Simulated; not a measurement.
Reactions of CH4BrNSi (`C=N[SiH2]Br`).

Program: an electronic-structure code. Geometries: PBE0-D4/def2-TZVP. ΔE: electronic, gas phase. CBS: MP2 limit from def2 TZ/QZ plus the TZ coupled-cluster correction, frozen cores. This one scheme is used for every species, atoms too. DFT in def2-TZVPP. Open shells (•) are unrestricted, without spin–orbit coupling. Spin–orbit coupling would lower the free atoms: a little for C, Si; clearly for Br. def2 core potentials past Kr. For Br, Se, Te outer-core shells are correlated without core-valence functions, so the limit isn't a true one: a few kJ/mol of doubt a bond, and 10 to 20 or more in all where bonds break to atoms. Scalar relativity is left out up to krypton. One conformer a species, not always the lowest.

```
                                             reaction  CCSD(T)/CBS(def2) (kcal/mol)
              `C=N[SiH2]Br` + H₂ → `[SiH3]Br` + `C=N`                           5.0
             `C=N[SiH2]Br` + NH₃ → `C=N[SiH2]N` + HBr                             ?
            `C=N[SiH2]Br` + HCl → `C=N[SiH2]Cl` + HBr                             ?
 `C=N[SiH2]Br` + `N[SiH3]` → `C=N[SiH2]N[SiH3]` + HBr                             ?
`C=N[SiH2]Br` + `N[SiH3]` → `[SiH3]N[SiH2]Br` + `C=N`                          -8.1
        `C=N[SiH2]Br` + H₂Te → `C=N[SiH2][TeH]` + HBr                           5.8
             `C=N[SiH2]Br` + H–F → `C=N[SiH2]F` + HBr                         -11.1
         `C=N[SiH2]Br` + CH₃NH₂ → `C=N[SiH2]NC` + HBr                           9.0
           `C=N[SiH2]Br` → Br• + C• + 4 H• + N• + Si•                         662.0
       `C=N[SiH2]Br` + H₂Se → `[SeH][SiH2]Br` + `C=N`                          -6.0
```

(1) Fill in the missing values. (Best estimate.)

Largest T1 diagnostic: 0.013, for `C=N[SiH2]F`.

Results:

(1) The program gave: `C=N[SiH2]Br` + NH₃ → `C=N[SiH2]N` + HBr: +10.0 kcal/mol; `C=N[SiH2]Br` + HCl → `C=N[SiH2]Cl` + HBr: -2.9 kcal/mol; `C=N[SiH2]Br` + `N[SiH3]` → `C=N[SiH2]N[SiH3]` + HBr: +6.5 kcal/mol.

Wall-clock times of runs on species here (2 to 13 atoms): PBE0-D4/def2-TZVPP single point (20 runs), 0.05 to 4.4 s each; CCSD(T)/def2-TZVPP single point (20 runs), 0.1 s to 3.1 min each; PBE0-D4/def2-TZVP relaxation (20 runs), 0.15 to 82 s each; PBE0-D4/def2-TZVP vibrational analysis (18 runs), 0.15 s to 3.5 min each. They ran on 2 to 4 threads of various AMD EPYC, Arm Neoverse and Intel Xeon processors (where recorded). Some hosts were shared with other jobs. The program was a development build.
